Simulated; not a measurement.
`FB(Cl)CCl` + `OC(F)(F)F` → `FB(Cl)OC(F)(F)F` + `CCl`  (ligand exchange at a B–C bond)

Computed with an electronic-structure code on PBE0-D4/def2-TZVP structures; ΔE is electronic, products minus reactants. CCSD(T)/CBS is the MP2 limit (def2-TZVPP, def2-QZVPP) plus CCSD(T) − MP2 in def2-TZVPP, frozen cores. This one scheme is used for every species. Functionals use def2-TZVPP. One conformer a species, not always the lowest.

`FB(Cl)CCl`:

Cartesian coordinates in Å:
```
F -1.222 0.639 -1.342
B -0.401 -0.196 -0.743
Cl -0.347 -1.848 -1.311
C 0.475 0.292 0.464
Cl -0.598 0.059 1.884
H 0.722 1.352 0.414
H 1.373 -0.297 0.634
```

`OC(F)(F)F`:

Cartesian coordinates in Å:
```
O -0.698 0.319 -0.775
C 0.183 -0.226 0.076
F 1.271 0.539 0.239
F 0.560 -1.396 -0.404
F -0.338 -0.412 1.296
H -0.978 1.175 -0.432
```

`FB(Cl)OC(F)(F)F`:

Cartesian coordinates in Å:
```
F 1.489 -1.148 -0.167
B 0.343 -1.182 0.470
Cl -0.079 -2.548 1.455
O -0.553 -0.154 0.384
C -0.345 0.968 -0.351
F -0.188 0.685 -1.640
F 0.731 1.630 0.064
F -1.399 1.750 -0.216
```

`CCl`:

```xyz
5

C     0.075   -0.014   -0.125
Cl   -0.833    0.160    1.388
H    -0.230    0.777   -0.806
H    -0.148   -0.988   -0.554
H     1.137    0.066    0.096
```

```
           level  ΔE (kcal/mol)
     LDA (SPW92)          -23.6
CCSD(T)/def2-SVP          -26.6
```

Task: What does CCSD(T)/CBS give? (An estimate is asked.)

Result: Computed: -24.5 kcal/mol. The listed levels differ from it by 0.9, -2.1 kcal/mol.

Task: What do rigid-rotor, harmonic-oscillator terms from PBE0-D4/def2-TZVP frequencies (298.15 K, 1 bar) make of the CCSD(T)/CBS value? (Estimate.)

Result: the program gave: ΔZPE = 0.0 kcal/mol, ΔH = -24.4 kcal/mol, ΔS = -21 J/(mol·K), ΔG = -22.9 kcal/mol. Modes under 50 cm⁻¹ make the entropy rough.

Largest T1 diagnostic among the species: 0.012.

In def2-TZVPP, CCSD(T) changes the Hartree–Fock value by +3.4 kcal/mol (the triples alone add +0.5 kcal/mol) and MP2 changes it by +3.7 kcal/mol. At CCSD(T), def2-SVP lies −2.1 kcal/mol from the extrapolated value and def2-TZVPP −0.2 kcal/mol. From BLYP to BHLYP (50 % exact exchange), in def2-TZVPP and without D4, ΔE moves by −2.1 kcal/mol.

CCSD(T)/CBS has its own doubt, a few kJ/mol and more with outer-core shells, so smaller differences from it don't rank the levels.

Wall times of runs on species here (5 to 8 atoms): CCSD(T)/def2-SVP single point (4 runs), 0.45 to 3.9 s each on 2 threads, plus one NVIDIA H100 GPU for one of the runs; MP2/def2-QZVPP single point (3 runs), 2.5 to 22 s each on 2 threads, plus one NVIDIA H100 GPU for one of the runs; PBE0-D4/def2-TZVP relaxation (4 runs), 6.5 to 40 s each on 2 threads, plus one NVIDIA H100 GPU for one of the runs; PBE0-D4/def2-TZVP vibrational analysis (4 runs), 16 s to 2.5 min each on 2 threads, plus one NVIDIA H100 GPU for one of the runs. They ran on AMD EPYC 7R13 or Arm Neoverse V1 (where recorded). Some hosts and some GPUs were shared, and the program was a development build.
